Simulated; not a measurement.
`[CH3][GeH2][SiH2]N` → `[CH3][GeH]` + `N[SiH3]` at 700 K and 1 bar (germylene formation by 1,1-elimination).

Gas-phase electronic energies from the program, PBE0-D4/def2-TZVP geometries. CBS: MP2 limit from def2 TZ/QZ plus the TZ coupled-cluster correction, frozen cores. This one scheme is used for every species. For Ge outer-core shells are correlated without core-valence functions, which leaves a few kJ/mol of doubt a bond. Scalar relativity is left out up to krypton. One conformer a species, not always the lowest.

```tsv
species	CCSD(T)/CBS energy (Eh)	H − E (kJ/mol)	S (J/(mol·K))
`[CH3][GeH2][SiH2]N`	-2463.39249	345.7	528.2
`[CH3][GeH]`	-2116.52215	151.1	334.8
`N[SiH3]`	-346.80422	180.7	336.3
```

H − E and S are ideal-gas, rigid-rotor, harmonic terms from PBE0-D4/def2-TZVP, for one conformer and one mirror image of each species. 1 Eh = 2625.50 kJ/mol, R = 8.31446 J/(mol·K).

Task: By hand: ΔE, ΔH, ΔS and ΔG.

Result: ΔE = (-2116.52215) + (-346.80422) − (-2463.39249) = 0.06612 Eh = 173.6 kJ/mol. Δ(H − E) = 151.1 + 180.7 − 345.7 = -13.9, so ΔH = 159.7 kJ/mol. ΔS = 334.8 + 336.3 − 528.2 = 142.9 J/(mol·K). ΔG = 159.7 − 700 × (142.9)/1000 = 59.7 kJ/mol.

Task: By hand: the equilibrium constant, and the temperature at which ΔG would vanish if ΔH and ΔS stayed fixed.

Result: log₁₀ K = −ΔG/(RT ln 10) = -4.5. ΔG = 0 at ΔH/ΔS = 1118 K.

The number of gas molecules changes by +1, which sets the sign of ΔS. A doubt of 5 kJ/mol in ΔE shifts log₁₀ K by 0.4 here. Other conformers and mirror images would add mixing entropy, several J/(mol·K) or more a flexible species. Modes under 60 cm⁻¹, often nearly free rotors, make the harmonic entropy too high. These are equilibria of isolated gas molecules and say nothing of rates. Largest T1 diagnostic: 0.011 (customary marks: 0.02 for closed shells, 0.045 for open ones).

Wall-clock times of runs on species here (6 to 13 atoms): PBE0-D4/def2-TZVP relaxation (3 runs), 4 to 37 s each; PBE0-D4/def2-TZVP vibrational analysis (3 runs), 15 s to 3.4 min each. They ran on 2 to 4 threads of various AMD EPYC, Arm Neoverse and Intel Xeon processors. The hosts were shared with other jobs. The program was a development build.
